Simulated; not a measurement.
Results of a calculation; reference values are marked as such.
Question: The mean radii <r> (bohr) of the occupied orbitals of an atom or ion are listed with their occupations. Code: a radial shooting solver on a logarithmic mesh with Libxc functionals. Model: Dirac Kohn-Sham, revPBE, spin-unpolarised, spherical densities, finite nucleus; Fermi nuclear charge, rms radius of each element as measured or else 0.836 A^(1/3) + 0.57 fm.

| orbital | occ. | <r> |
|---|---|---|
| 1s1/2 | 2 | 0.01125 |
| 2s1/2 | 2 | 0.04625 |
| 2p1/2 | 2 | 0.03662 |
| 2p3/2 | 4 | 0.04863 |
| 3s1/2 | 2 | 0.1214 |
| 3p1/2 | 2 | 0.1130 |
| 3p3/2 | 4 | 0.1344 |
| 3d3/2 | 4 | 0.1151 |
| 3d5/2 | 6 | 0.1211 |
| 4s1/2 | 2 | 0.2612 |
| 4p1/2 | 2 | 0.2575 |
| 4p3/2 | 4 | 0.2977 |
| 4d3/2 | 4 | 0.2903 |
| 4d5/2 | 6 | 0.3016 |
| 4f5/2 | 6 | 0.2826 |
| 4f7/2 | 8 | 0.2879 |
| 5s1/2 | 2 | 0.5261 |
| 5p1/2 | 2 | 0.5392 |
| 5p3/2 | 4 | 0.6224 |
| 5d3/2 | 4 | 0.6732 |
| 5d5/2 | 6 | 0.7008 |
| 6s1/2 | 2 | 1.140 |
| 6p1/2 | 2 | 1.247 |
| 6p3/2 | 4 | 1.490 |
| 5f5/2 | 6 | 0.9192 |
| 5f7/2 | 8 | 0.9459 |

Name the element and its charge. Open shells, if any, are shared by 2j + 1.

Answer: Z = 104, rutherfordium, charge +4: Rf4+ in [Rn] 5f14. The 1s radius gives Z: for a bare nucleus <r> = (2 gamma + 1)/(2Z) with gamma = sqrt(1 - (Z/c)^2), 0.01107 bohr for Z = 104, and screening makes it slightly larger (0.01125 here). The occupations add up to 100, and the charge is Z minus that.

The run behind this needed 0.26 s of wall time on one thread (processor not recorded).
